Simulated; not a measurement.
All-electron atom: Db3+ in [Rn] 5f14 6d2 (the NIST ground configuration).

Method: scalar-relativistic Kohn-Sham, PW91, spin-polarised, spherical densities, point nucleus; open shells are filled with parallel spins first (spin-orbit coupling, left out, can overturn this in heavy ions); computed with a radial shooting solver on a logarithmic mesh with Libxc functionals.

Energy parts (hartree):
total: -39520.6299
kinetic: 50230.0320
electron-nucleus: -103397.1906
Hartree: 14252.8014
exchange-correlation: -606.2727

Orbitals (lengths in bohr, moments of r in powers of bohr; <r^-3> diverges for s and p1/2; r(max) is where P^2 peaks):
orbital  occ.  eigenvalue (hartree)    r(max)  <r^-3>      <r>
1s up       1             -5968.633  0.006166       -  0.01100
1s down     1             -5968.633  0.006166       -  0.01100
2s up       1             -1178.796   0.03863       -  0.04617
2s down     1             -1178.794   0.03863       -  0.04617
2p up       3             -919.7873   0.03476   85560  0.04521
2p down     3             -919.7858   0.03476   85560  0.04521
3s up       1             -310.4651    0.1108       -   0.1199
3s down     1             -310.4648    0.1108       -   0.1199
3p up       3             -240.7346    0.1176   21900   0.1279
3p down     3             -240.7342    0.1176   21900   0.1279
3d up       5             -193.3109   0.09689    2102   0.1173
3d down     5             -193.3099   0.09689    2102   0.1173
4s up       1             -85.86406    0.2457       -   0.2566
4s down     1             -85.86289    0.2457       -   0.2566
4p up       3             -63.27863    0.2703    6166   0.2835
4p down     3             -63.27757    0.2703    6166   0.2835
4d up       5             -45.20494    0.2728   552.5   0.2927
4d down     5             -45.20365    0.2728   552.5   0.2927
4f up       7             -27.53052    0.2316   128.8   0.2806
4f down     7             -27.52936    0.2316   128.8   0.2806
5s up       1             -21.35306    0.4950       -   0.5142
5s down     1             -21.35020    0.4950       -   0.5142
5p up       3             -14.00984    0.5605    1662   0.5894
5p down     3             -14.00752    0.5605    1662   0.5894
5d up       5              -7.66015    0.6209   127.3   0.6747
5d down     5              -7.65789    0.6209   127.3   0.6745
5f up       7              -1.86587    0.7218   18.01   0.8981
5f down     7              -1.85625    0.7214   18.16   0.8926
6s up       1              -4.11048     1.019       -    1.107
6s down     1              -4.09237     1.018       -    1.103
6p up       3              -2.36212     1.249   268.7    1.401
6p down     3              -2.32403     1.244   274.5    1.392
6d up       2              -1.03217     1.728   10.72    2.058
6d down     0              -0.97731     1.714   10.84    2.060

The highest occupied level is 6d up at -28.087 eV. The density falls to 0.001 e/bohr^3 at r = 3.58 bohr.

Run on one thread of a shared host, so times are rough (Arm Neoverse N1): 0.55 s of CPU time, 0.56 s wall, 16 iterations on 2546 mesh points.
